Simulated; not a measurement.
The numbers below are computed, except where a source is named.
Mc XIII, configuration [Xe] 4f14 5d10 5f14 6s1 6p6 6d4 (not the ground configuration).

Level of theory: non-relativistic Kohn-Sham, PBE, spin-polarised, spherical densities, point nucleus; open shells are filled with parallel spins first (spin-orbit coupling, left out, can overturn this in heavy ions); relativity is left out, which matters for an element this heavy (a radial shooting solver on a logarithmic mesh with Libxc functionals).

Energy parts (hartree):
part                        energy
total                  -43548.1712
kinetic                 43541.7271
electron-nucleus      -102414.8431
Hartree                 15943.6276
exchange-correlation     -618.6828

Orbitals (lengths in bohr, moments of r in powers of bohr; r(max) is where P^2 peaks; r(90%) holds 90 % of the orbital's charge):
| orbital | occ. | eigenvalue (hartree) | r(90%) | r(max) |
|---|---|---|---|---|
| 1s up | 1 | -5874.739 | 0.0233 | 0.008725 |
| 1s down | 1 | -5874.735 | 0.0233 | 0.008725 |
| 2s up | 1 | -1072.457 | 0.0833 | 0.04693 |
| 2s down | 1 | -1072.440 | 0.0833 | 0.04693 |
| 2p up | 3 | -1045.288 | 0.0738 | 0.03622 |
| 2p down | 3 | -1045.274 | 0.0738 | 0.03622 |
| 3s up | 1 | -296.9993 | 0.194 | 0.1251 |
| 3s down | 1 | -296.9908 | 0.194 | 0.1251 |
| 3p up | 3 | -283.0442 | 0.187 | 0.1167 |
| 3p down | 3 | -283.0361 | 0.187 | 0.1167 |
| 3d up | 5 | -256.9510 | 0.166 | 0.09015 |
| 3d down | 5 | -256.9397 | 0.166 | 0.09015 |
| 4s up | 1 | -90.33305 | 0.388 | 0.2653 |
| 4s down | 1 | -90.32119 | 0.388 | 0.2653 |
| 4p up | 3 | -83.39668 | 0.388 | 0.2606 |
| 4p down | 3 | -83.38405 | 0.388 | 0.2606 |
| 4d up | 5 | -70.34199 | 0.383 | 0.2464 |
| 4d down | 5 | -70.32738 | 0.383 | 0.2464 |
| 4f up | 7 | -51.91215 | 0.362 | 0.2011 |
| 4f down | 7 | -51.89839 | 0.362 | 0.2011 |
| 5s up | 1 | -28.08130 | 0.742 | 0.5152 |
| 5s down | 1 | -28.05607 | 0.742 | 0.5153 |
| 5p up | 3 | -24.98836 | 0.763 | 0.5218 |
| 5p down | 3 | -24.96236 | 0.762 | 0.5220 |
| 5d up | 5 | -19.33512 | 0.810 | 0.5351 |
| 5d down | 5 | -19.30563 | 0.809 | 0.5352 |
| 5f up | 7 | -11.98534 | 0.925 | 0.5594 |
| 5f down | 7 | -11.94322 | 0.919 | 0.5592 |
| 6s up | 1 | -10.32202 | 1.44 | 1.003 |
| 6s down | 0 | -10.14722 | 1.44 | 0.9977 |
| 6p up | 3 | -9.16209 | 1.52 | 1.047 |
| 6p down | 3 | -8.97982 | 1.52 | 1.042 |
| 6d up | 4 | -7.16493 | 1.71 | 1.157 |
| 6d down | 0 | -6.97848 | 1.72 | 1.154 |

The highest occupied level is 6d up at -194.97 eV. The configuration is held as typed, so some empty levels lie below it. Spin moment in Bohr magnetons: 5. The density falls to 0.001 e/bohr^3 at r = 2.49 bohr. Summed over all electrons, <r^2> = 30.86 bohr^2, which gives a Langevin (diamagnetic) susceptibility term of -24.4 x 10^-6 cm^3/mol.

Timing: the run behind this took 0.25 s of wall time on one thread (processor not recorded).
